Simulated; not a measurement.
## Worked example: the step energy

An elementary step of CH₅FO₂Si, closed shell (CH₄O₂Si ([CH3][Si]([O])[OH]) + HF → CH₄O₂Si ([CH2][Si]([OH])[OH]) + HF; F–H, C–H broken or loosened, F–H, O–H formed or tightened). “Start” and “end” are the PBE0-D4/def2-TZVP structures reached by relaxing down either side of its saddle point, with the molecules still in contact.

Computed with an electronic-structure code (basis: def2-TZVPP and def2-QZVPP); correlated methods freeze the cores.

Energies in eV:

| quantity | end | start |
| --- | --- | --- |
| Hartree–Fock, triple zeta (X = 3) | -15757.26820 | -15758.45029 |
| Hartree–Fock, quadruple zeta (X = 4) | -15757.89182 | -15759.07897 |
| MP2 correlation, X = 3 | -28.32215 | -28.32193 |
| MP2 correlation, X = 4 | -30.65805 | -30.65164 |
| CCSD(T) correlation, X = 3 | -29.87680 | -29.82954 |

Q: Work out the step energy at the basis limit: extrapolate Hartree–Fock as E(X) = E∞ + A exp(−7.88 √X) and the MP2 correlation as E(X) = E∞ + B X^−2.97 (the exponents that Neese and Valeev fitted for def2-TZVPP and QZVPP), then add CCSD(T) − MP2 in triple zeta.

A: Each step is linear, so take the differences first (end − start): Hartree–Fock 1.18209 (X = 3) and 1.18715 (X = 4); MP2 correlation -0.00022 and -0.00641; CCSD(T) correlation -0.04726.
Two points give E∞ = E(4) + w [E(4) − E(3)], with w = 1/(exp(7.88 (2 − √3)) − 1) = 0.1377 for Hartree–Fock and w = 1/((4/3)^2.97 − 1) = 0.7407 for the correlation.
Hartree–Fock: 1.18715 + 0.1377 × 0.00506 = 1.1878 eV.
MP2 correlation: -0.00641 + 0.7407 × (-0.00619) = -0.0110 eV.
CCSD(T) − MP2: -0.04726 − (-0.00022) = -0.0470 eV.
Sum: 1.1878 + (-0.0110) + (-0.0470) = 1.1298 eV, or 26.05 kcal/mol. Plain CCSD(T) in triple zeta gives 1.1348 eV, so the larger basis shifts the result by -0.0050 eV.

T1 diagnostic: at most 0.015.

Labels in which every atom is bracketed show which atoms are joined, not bond orders.

For scale, one of the runs: CCSD(T)/def2-TZVPP, 236 basis functions, launched by `dft run in.yaml --threads 4 --pin off --events-out ev --progress --plain --max-ram 9574MiB`. The run took 2.8 min on 4 CPU threads of an Arm Neoverse V1 (shared host), with 4.6 GiB of host memory at its peak.
